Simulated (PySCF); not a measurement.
## Substituent chemical shifts

Parent skeleton `[CH2:1]=[CH:2][SiH2:3][CH:4]([CH3:5])[Cl:6]`; one hydrogen on atom 4 is replaced by X. Hydrogens on one atom are averaged.

PySCF 2.14.0 with density-fitted response routines calculation with GFN2-xTB geometry and GIAO PBE0/pcSseg-1 shieldings; single conformer, gas phase, averaged over atoms made equivalent by symmetry, fast rotation or ring inversion, relativity neglected.

Shifts are taken against calculated references (same method and geometry level): 13C (σ = 186.93 ppm) and 29Si (σ = 349.16 ppm) and 1H (σ = 31.72 ppm) against TMS; 35Cl (σ = 949.78 ppm) vs HCl.

(1) Give δ (ppm) for X = iPr, CH2F, C2H5, CH2OH, CH2Cl, cPr, CH2CN, Cl, propynyl.

(2) Which position responds most, and to which substituents?

Results:

(1) 
```csv
X,SMILES,C1,C2,Si3,C4,C5,Cl6,H(C1),H(C2),H(Si3)
iPr,C=C[SiH2][C@@](C)(Cl)C(C)C,145.0,140.0,-27.4,65.4,21.7,222.2,6.45,6.84,4.53
CH2F,C=C[SiH2][C@@](C)(Cl)CF,146.4,139.1,-30.1,57.6,27.3,164.5,6.48,6.84,4.53
C2H5,C=C[SiH2][C@@](C)(Cl)CC,145.3,140.6,-25.1,62.5,27.2,173.9,6.41,6.81,4.42
CH2OH,C=C[SiH2][C@](C)(Cl)CO,146.5,138.5,-31.9,68.8,24.8,149.7,6.47,6.81,4.35
CH2Cl,C=C[SiH2][C@](C)(Cl)CCl,148.6,136.5,-30.0,59.9,27.5,216.2,6.66,6.64,4.54
cPr,C=C[SiH2][C@@](C)(Cl)C1CC1,145.6,138.3,-40.7,62.0,30.7,129.6,6.43,6.59,4.50
CH2CN,C=C[SiH2][C@](C)(Cl)CC#N,148.6,138.0,-30.4,59.1,29.8,224.8,6.68,6.70,4.63
Cl,C=C[SiH2]C(C)(Cl)Cl,146.3,139.5,-25.7,87.7,37.0,312.7,6.46,6.63,4.62
propynyl,C=C[SiH2][C@@](C)(Cl)C#CC,145.4,139.6,-28.0,52.1,32.2,285.6,6.47,6.78,4.46
```

(2) Cl6: from 129.6 ppm with cPr to 312.7 ppm with Cl.

Cost: 9 timed runs behind this (PBE0/pcSseg-1 NMR shielding; inputs of 15 to 24 atoms) took 24 s to 1.7 min of wall time each (median 48 s), on one thread of Arm Neoverse N1 or Arm Neoverse V1. The hosts were shared with other jobs.
